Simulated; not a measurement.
Total energies of `[CH3][Nb]([CH3])([CH3])=[NH]`.

```
atom    x (Å)    y (Å)    z (Å)
  C1  -1.0665   0.5027   1.7430
 Nb2  -0.1460   0.0934  -0.1630
  C3   1.7407   1.1041  -0.4205
  C4  -0.0383  -2.0129  -0.6099
  N5  -1.2117   0.7741  -1.3565
  H6  -2.0544   0.0373   1.8241
  H7  -0.4288   0.0989   2.5425
  H8  -1.1920   1.5768   1.9131
  H9   1.6479   2.1836  -0.2627
 H10   2.4609   0.7096   0.3109
 H11   2.1515   0.9506  -1.4237
 H12   0.6202  -2.5011   0.1228
 H13   0.3678  -2.1944  -1.6105
 H14  -1.0217  -2.4914  -0.5603
 H15  -1.8296   1.1688  -2.0493
```

The species carries charge 0 and has multiplicity 1. Correlated methods include outer-core shells of Nb, which these sets cover unevenly. Nb: def2 effective core potential. All single points use the PBE0-D4/def2-TZVP geometry. It is one conformer, not always the lowest. Basis def2-TZVPP.

RPA on PBE orbitals: Hartree–Fock energy of these orbitals -230.22980 Eh, correlation -1.95120 Eh (frozen core).

```csv
functional,energy without D4 (Eh),D4 term (kJ/mol)
PBE,-231.94732,-28.8
revPBE,-232.16610,-78.8
BLYP,-232.05161,-60.5
B3LYP,-232.19303,-45.7
r2SCAN0,-232.01134,-9.1
HSE06 (plane-wave form),-231.91457,-23.4
BHLYP,-231.92035,-36.7
CAM-B3LYP,-232.00759,-25.5
B2PLYP,-231.91415,–
PBE-QIDH,-231.84366,–
```

(1) Give the same for LDA (SPW92), r2SCAN, B97M-V, PBE0, r2SCANh, LC-ωPBE, ωB97X-V, ωB97M-V. (Best estimate.)

B3LYP takes the VWN-RPA correlation (the form of Gaussian; ORCA's B3LYP/G). HSE06 is the plane-wave form, built on full-range PBE exchange. The double hybrids freeze the cores in their second-order part.

## Answers

(1) Computed: 
| functional | energy without D4 (Eh) | D4 term (kJ/mol) |
| --- | --- | --- |
| LDA (SPW92) | -230.44356 | – |
| r2SCAN | -232.08829 | -7.8 |
| B97M-V | -232.16461 | – |
| PBE0 | -231.92604 | -24.9 |
| r2SCANh | -232.05684 | -8.3 |
| LC-ωPBE | -232.05016 | – |
| ωB97X-V | -232.05934 | – |
| ωB97M-V | -231.95625 | – |

LC-ωPBE has ω = 0.4 bohr⁻¹.

Wall times of runs on this molecule (15 atoms): LC-wPBE/def2-TZVPP single point, 3.6 s; PBE0-D4/def2-TZVPP single point, 4 s; wB97X-V/def2-TZVPP single point, 10 s; wB97M-V/def2-TZVPP single point, 15 s; PBE0-D4/def2-TZVP relaxation, 46 s; PBE0-D4/def2-TZVP vibrational analysis, 7 min. They ran on 4 threads of AMD EPYC 7R43. The hosts were shared with other jobs. The program was a development build.
